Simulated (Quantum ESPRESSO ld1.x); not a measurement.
The numbers below are computed, except where a source is named.
Input (ld1.x (Quantum ESPRESSO 7.5)):

```
 &input
    zed=21.0,
    iswitch=1,
    rel=0,
    dft='PBE',
    config='[Ar] 3d1',
    relpert=.true.,
    prefix='ld1',
    max_out_wfc=37,
    file_charge='ld1.rho',
 /
```

Output (excerpt):

```
     Program LD1 v.7.5 starts

     --------------------------- All-electron run ----------------------------

     atomic number is 21.00
     dft =PBE   lsd =0 sic =0 latt =0  beta=0.20 tr2=1.0E-14
     Exchange-correlation= PBE
                           (   1   4   3   4   0   0   0)
     mesh =1833 r(mesh) = 100.63273 a.u. xmin = -7.00 dx = 0.00800
     1 Ry =  13.60569312 eV, c = 137.03599908

     n l     nl                  e(Ry)          e(Ha)          e(eV)
     1 0     1S 1( 2.00)      -322.4009      -161.2005     -4386.4878
     2 0     2S 1( 2.00)       -35.6450       -17.8225      -484.9756
     2 1     2P 1( 6.00)       -29.6326       -14.8163      -403.1725
     3 0     3S 1( 2.00)        -5.1264        -2.5632       -69.7488
     3 1     3P 1( 6.00)        -3.5935        -1.7968       -48.8924
     3 2     3D 1( 1.00)        -1.3251        -0.6625       -18.0287

     relativistic eigenvalues in first order perturbation theory

     n l j   nl                  e(Ry)          e(Ha)          e(eV)
     1 0 0.5 1S 1             -324.8586      -162.4293     -4419.9269
     2 0 0.5 2S 1              -36.1234       -18.0617      -491.4833
     2 1 0.5 2P 1              -30.0455       -15.0228      -408.7901
     2 1 1.5 2P 1              -29.7085       -14.8543      -404.2049
     3 0 0.5 3S 1               -5.1968        -2.5984       -70.7065
     3 1 0.5 3P 1               -3.6440        -1.8220       -49.5787
     3 1 1.5 3P 1               -3.6068        -1.8034       -49.0731
     3 2 1.5 3D 1               -1.3288        -0.6644       -18.0796
     3 2 2.5 3D 1               -1.3261        -0.6631       -18.0430

     final scf error:  3.7E-15 reached in  33 iterations

     Etot =   -1519.333548 Ry,    -759.666774 Ha,  -20671.586001 eV

     Ekin =    1517.936001 Ry,     758.968001 Ha,   20652.571415 eV
     Encl =   -3575.503582 Ry,   -1787.751791 Ha,  -48647.204500 eV
     Eh   =     614.911786 Ry,     307.455893 Ha,    8366.301060 eV
     Exc  =     -76.677753 Ry,     -38.338876 Ha,   -1043.253975 eV
```

Run on one thread of a shared host, so times are rough (Intel(R) Xeon(R) Processor @ 2.60GHz): 0.57 s of CPU time, 0.6 s wall, 33 iterations on 1833 mesh points.
